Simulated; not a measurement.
Reactions of CH₅FOSi₂ (`O=C[SiH2][SiH2]F`).

Calculated with an electronic-structure code (gas phase, PBE0-D4/def2-TZVP geometries, no zero-point term in ΔE). CCSD(T)/CBS adds triple-zeta CCSD(T) − MP2 to the extrapolated MP2 energy (def2 sets, frozen cores). This one scheme is used for every species, atoms too. Functionals use def2-TZVPP. B3LYP here is the variant with VWN-RPA as its local correlation; programs differ in this. No spin–orbit coupling; open shells (•) take unrestricted orbitals. Spin–orbit coupling would lower the free atoms: a little for C, F, O, Si. Bonds to Br are less sure, by a few kJ/mol each and by 10 to 20 or more in all where they break to atoms, as the def2 sets lack core-valence functions. Scalar relativity is left out up to krypton. One conformer a species, not always the lowest.

| reaction | HF/CBS(def2) (kJ/mol) | PBE-D4 (kJ/mol) | B3LYP-D4 (kJ/mol) | CCSD(T)/CBS(def2) (kJ/mol) |
| --- | --- | --- | --- | --- |
| `O=C[SiH2][SiH2]F` → C• + F• + 5 H• + O• + 2 Si• | 2571 | 3583 | 3529 | 3544 |
| `O=C[SiH2][SiH2]F` + `O[SiH3]` → `O=C[SiH2]O[SiH3]` + `F[SiH3]` | -147 | -92 | -120 | -120 |
| `O=C[SiH2][SiH2]F` → `F[C@H]1O[Si@H]1[SiH3]` | 188 | 127 | 154 | 154 |
| `O=C[SiH2][SiH2]F` + SiH₄ → `O=C[SiH2][SiH2][SiH3]` + H–F | 150 | 85 | 111 | 106 |
| `O=C[SiH2][SiH2]F` + CH₃SH → `CSC=O` + `F[SiH2][SiH3]` | -35 | -61 | -51 | -44 |
| `O=C[SiH2][SiH2]F` + NH₃ → `N[SiH2][SiH2]F` + `C=O` | -70 | -44 | -54 | -54 |
| `O=C[SiH2][SiH2]F` → `OC1(F)[SiH2][SiH2]1` | 322 | 232 | 269 | 269 |
| `O=C[SiH2][SiH2]F` + H–F → `F[SiH2][SiH2]F` + `C=O` | -166 | -119 | -135 | -132 |
| `O=C[SiH2][SiH2]F` + HCl → `O=C[SiH2]Cl` + `F[SiH3]` | -120 | -83 | -97 | -100 |
| `O=C[SiH2][SiH2]F` + HBr → `O=C[SiH2]Br` + `F[SiH3]` | -116 | -83 | -94 | -100 |

Largest T1 diagnostic: 0.016, for `CSC=O`.

Wall times of runs on species here (2 to 13 atoms): PBE-D4/def2-TZVPP single point (20 runs), 0.2 to 16 s each; B3LYP-D4/def2-TZVPP single point (20 runs), 0.25 to 17 s each; PBE0-D4/def2-TZVP vibrational analysis (15 runs), 1.2 s to 4.6 min each; PBE0-D4/def2-TZVP relaxation (20 runs), 0.65 s to 3 min each. They ran on 2 to 4 threads of various AMD EPYC, Arm Neoverse and Intel Xeon processors (where recorded). Some hosts were shared with other jobs. The program was a development build.
